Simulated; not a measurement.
Values are calculated unless marked as measured or tabulated.
All-electron atom: the plutonium ion Pu+ in [Rn] 5f6 7s1 (the NIST ground configuration).

Level of theory: scalar-relativistic Kohn-Sham, PBE, spin-unpolarised, spherical densities, finite nucleus; Fermi nuclear charge, rms radius 5.8948 fm (a radial shooting solver on a logarithmic mesh with Libxc functionals).

Energy parts (eV):
part                       energy
total                  -804067.19
kinetic                 952869.61
electron-nucleus      -2041612.19
Hartree                 298020.99
exchange-correlation    -13345.61

Orbitals (lengths in bohr, moments of r in powers of bohr; <r^-3> diverges for s and p1/2):
orbital  occ.  eigenvalue (eV)  <r^-3>
1s          2        -122180.6       -
2s          2        -23040.44       -
2p          6        -19011.54   52070
3s          2        -5861.620       -
3p          6        -4748.393   12740
3d         10        -3810.753    1388
4s          2        -1515.656       -
4p          6        -1152.097    3387
4d         10        -796.0181   337.9
4f         14        -422.6403   76.23
5s          2        -342.7708       -
5p          6        -229.1406   820.4
5d         10        -112.1157   67.13
6s          2         -55.0905       -
6p          6         -28.6043   124.6
7s          1          -8.9139       -
5f          6          -8.1239   6.446

The highest occupied level is 5f at -8.124 eV. The electron density at the nucleus is 8.026e+06 e/bohr^3 (large components only).

The run behind this took 0.19 s on one thread (processor not recorded).
